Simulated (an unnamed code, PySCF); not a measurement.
C3H2O, SMILES C=C=C=O.

Coordinates come from a r2SCAN-D4/def2-SVP optimisation.

Vertical ionisation energy (IE) and electron affinity (EA) in eV. Rows of orbital energies are one-electron estimates. Where ΔSCF, EOM or ADC give a negative EA the extra electron is unbound and the value depends on the basis.

```json
[
 {"level": "−ε(HOMO), −ε(LUMO), PBE0/def2-TZVPD (PySCF)", "IE": "___", "EA": "___"},
 {"level": "−ε(HOMO), −ε(LUMO), PBE/def2-TZVPD (PySCF)", "IE": "5.66", "EA": "3.77"},
 {"level": "ΔSCF, ωB97X-V/def2-SVPD (unnamed code), final states of multiplicity 2 and 2", "IE": "9.23", "EA": "0.60"},
 {"level": "ΔSCF, PBE/def2-SVPD (unnamed code), final states of multiplicity 2 and 2", "IE": "9.18", "EA": "0.55"}
]
```

Fill in the missing entries. (The exact figures need the calculation; the answer reports its results.)


- −ε(HOMO), −ε(LUMO), PBE0/def2-TZVPD (PySCF), IE: 6.88
- −ε(HOMO), −ε(LUMO), PBE0/def2-TZVPD (PySCF), EA: 2.85

What vertical singlet–triplet gap does ΔSCF give with ωB97X-V/def2-SVPD (unnamed code) and with PBE/def2-SVPD (unnamed code)? (An estimate is asked for; the answer gives what the named calculation found.)

1.69 and 1.69 eV (triplet above singlet where positive).
